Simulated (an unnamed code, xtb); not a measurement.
PBE against PBE0 for C2H10OSi2 (SMILES OCC([SiH3])[SiH3]), multiplicity 1. Each level is taken at its own relaxed geometries (xtb for GFN2-xTB; the unnamed code for the rest; where no basis is named, def2-TZVP; DFT functionals carry a dispersion term only where D3 is named).

The structure compared is the lowest at PBE0 among those that both levels reach and that pass the checks made (modes over 15 cm⁻¹, clear bonding, no singlet with degenerate open orbitals and, where defined, T1 under 0.022 for singlets or 0.03 for open shells and <S²> within 0.1 of the pure value). Its geometry at PBE0:

```xyz
15

O      1.6023    -0.8868     1.3747
C      0.3104    -0.3074     1.3119
C     -0.1969    -0.4317    -0.1136
Si     1.0971     0.1899    -1.3421
Si    -1.8327     0.4566    -0.3672
H      1.9774    -0.7222     2.2434
H      0.3527     0.7531     1.6004
H     -0.3720    -0.8135     2.0087
H     -0.3749    -1.4911    -0.3402
H      1.6912     1.4529    -0.8275
H      0.4270     0.4915    -2.6396
H      2.1692    -0.8010    -1.6046
H     -2.7839     0.1332     0.7336
H     -1.6280     1.9312    -0.3788
H     -2.4388     0.0453    -1.6593
```
Charge 0, spin multiplicity 1.

```
quantity                               GFN2-xTB    PBE   PBE0  PBE − PBE0
-------------------------------------  --------  -----  -----  ----------
mean C–C bond (Å)                         1.517  1.526  1.518      +0.008
mean C–H bond (Å)                         1.098  1.107  1.099      +0.008
mean C–Si bond (Å)                        1.904  1.897  1.884      +0.013
mean O–C bond (Å)                         1.413  1.436  1.417      +0.019
mean O–H bond (Å)                         0.963  0.972  0.960      +0.012
mean Si–H bond (Å)                        1.465  1.497  1.488      +0.009
highest mode (cm⁻¹)                        3547   3696   3867        -170
harmonic zero-point energy (kcal/mol)     66.68  66.87  69.20       -2.32
```

The ab initio and DFT runs are restricted. Only some starts were tried; other isomers or loose complexes may lie lower. Modes are matched by rank, not by symmetry. 

PBE0 is itself an approximate functional, so these are differences between two approximations. Differences are taken before rounding.
Bonds are judged by distance (1.2 times the sum of covalent radii, 1.32 for bridging hydrogen, 1.5 where pieces are held stiffly; atoms across a flat four-ring of two O, N, S or halogen bridges, and doubly bridged s-block atoms, are not joined).
